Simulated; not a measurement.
Spin states of Al(Me)(OSiH3) ([CH3][Al][O][SiH3]). Each multiplicity (2, 4) was relaxed separately from this start (or a copy with other small noise):

```xyz
10

Al     0.0940    -0.0087     1.1382
C     -1.4649     1.1734     1.7106
H     -1.9993     0.6789     2.5375
H     -2.2113     1.3833     0.9533
H     -1.1035     2.1355     2.1416
O      0.7391    -0.5530    -0.3491
Si     1.3717    -1.0883    -1.7626
H      0.3150    -1.7832    -2.4966
H      2.4535    -2.0121    -1.4405
H      1.8056     0.0741    -2.4324
```

Charge 0. Energies are electronic, without zero-point terms. Only these multiplicities were tried. The multiplicity alone is fixed; the spatial state is the one that the search reached.

Results with B3LYP (VWN5)/def2-TZVP (unrestricted):

| state | ΔE (kcal/mol) | <S²> | point group | bonding | Hessian |
|---|---|---|---|---|---|
| doublet | 0.0 | 0.75 | Cs | same bonds, bent, 117° | minimum |
| quartet | 105.0 | 3.75 | C1 | complex of AlH3OSi + CH3 (closest contact Al···H 2.7 Å), [Al][O][SiH3].[CH3] | minimum of the loosely bound pieces |

- doublet: distances Al1–C2 1.980 Å, Al1–O6 1.702 Å; angles at Al1 117°.
- quartet: distances Al1–O6 1.713 Å.

quartet: Which piece holds the spin is not read from the run.
quartet: Distances between the pieces and their soft modes are only loosely converged.
